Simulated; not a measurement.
# Ligand exchange: C2H2 + C3H9BO2 → C2H2O + C3H9BO

Gas-phase species: C2H2 (acetylene) `C#C`, singlet; C3H9BO2 `CC(C)B(O)O`, singlet; C2H2O (ethynol) `C#CO`, singlet; C3H9BO `CC(C)BO`, singlet. The partners trade H for OH: C–H and B–OH bonds give way to C–OH and B–H.

Shapes, held fixed at every level: PBE0-D4/def2-TZVP. Flexible molecules stand in one conformer, not always the lowest. Programs: an electronic-structure code. Electronic energies: no zero-point or thermal term.

Problem. Estimate ΔE of this reaction.

Solution. The highest level, CCSD(T)/CBS estimate, gives ΔE = +239.4 kJ/mol; the levels span +219.1 to +240.5. The column of differences is taken from that level and isn't an error. No measured value is set beside it here. The CBS estimate extrapolates MP2 from def2-TZVPP and def2-QZVPP and adds CCSD(T) − MP2 in the triple-zeta set, cores frozen.

```tsv
level	kind	ΔE (kJ/mol)	less CCSD(T)/CBS estimate
HF/def2-TZVPP	Hartree–Fock	+233.5	-5.9
B3LYP-D4/def2-TZVPP	global hybrid	+224.7	-14.7
PBE0-D4/def2-TZVPP	global hybrid	+219.1	-20.3
wB97M-V/def2-TZVPP	range-separated hybrid	+231.4	-8.0
B2PLYP/def2-TZVPP	double hybrid	+230.0	-9.4
MP2/def2-TZVPP	perturbation theory	+240.5	+1.1
CCSD(T)/def2-TZVPP	coupled cluster or CI	+237.6	-1.8
CCSD(T)/CBS estimate	coupled cluster or CI	+239.4	0.0
```

Time and hardware: 27 timed runs behind this (inputs of 4 to 15 atoms) needed 0.4 s to 4.3 min of wall time each (median 3.5 s), on 2 to 4 threads of various AMD EPYC and Arm Neoverse processors (where recorded), plus one NVIDIA H100 GPU for 6 of the runs. Some hosts and some GPUs were shared, so the times are rough. The program was a development build.
